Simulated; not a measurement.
Cf LXVII, 32 electrons, occupied as [Ar] 3d10 4s2 4p2.

Method: scalar-relativistic Kohn-Sham, LB94 model potential, spin-polarised, spherical densities, finite nucleus; open shells are filled with parallel spins first (spin-orbit coupling, left out, can overturn this in heavy ions); Fermi nuclear charge, rms radius 5.84 fm (estimated from 0.836 A^(1/3) + 0.57 fm); computed with a radial shooting solver on a logarithmic mesh with Libxc functionals.

Energy parts (eV):
kinetic: 976886.58
electron-nucleus: -1878289.62
Hartree: 121175.69
(The LB94 potential has no energy functional, so no total or exchange-correlation energy is given.)

Orbitals (lengths in bohr, moments of r in powers of bohr; <r^-3> diverges for s and p1/2; r(max) is where P^2 peaks; r(90%) holds 90 % of the orbital's charge):
| orbital | occ. | eigenvalue (eV) | r(max) | r(90%) | <r^2> | <r^-3> |
|---|---|---|---|---|---|---|
| 1s up | 1 | -140177.0 | 0.007204 | 0.0231 | 0.0002173 | - |
| 1s down | 1 | -140176.7 | 0.007203 | 0.0231 | 0.0002172 | - |
| 2s up | 1 | -30293.95 | 0.04361 | 0.0812 | 0.003205 | - |
| 2s down | 1 | -30291.79 | 0.04361 | 0.0812 | 0.003205 | - |
| 2p up | 3 | -25382.14 | 0.03797 | 0.0805 | 0.002965 | 63100 |
| 2p down | 3 | -25379.23 | 0.03798 | 0.0805 | 0.002965 | 63090 |
| 3s up | 1 | -10746.50 | 0.1231 | 0.194 | 0.01999 | - |
| 3s down | 1 | -10745.24 | 0.1231 | 0.194 | 0.02001 | - |
| 3p up | 3 | -9386.131 | 0.1270 | 0.204 | 0.02170 | 16340 |
| 3p down | 3 | -9385.438 | 0.1271 | 0.204 | 0.02172 | 16320 |
| 3d up | 5 | -8362.114 | 0.1036 | 0.191 | 0.01790 | 1722 |
| 3d down | 5 | -8361.395 | 0.1036 | 0.191 | 0.01791 | 1720 |
| 4s up | 1 | -5302.131 | 0.2588 | 0.369 | 0.07672 | - |
| 4s down | 1 | -5300.438 | 0.2585 | 0.369 | 0.07645 | - |
| 4p up | 2 | -4791.984 | 0.2736 | 0.391 | 0.08540 | 5914 |
| 4p down | 0 | -4788.462 | 0.2731 | 0.391 | 0.08509 | 5962 |

The highest occupied level is 4p up at -4792.0 eV. Spin moment in Bohr magnetons: 2. The density falls to 0.001 e/bohr^3 at r = 0.70 bohr.

The calculation behind this took 0.21 s of wall time on one thread (processor not recorded).
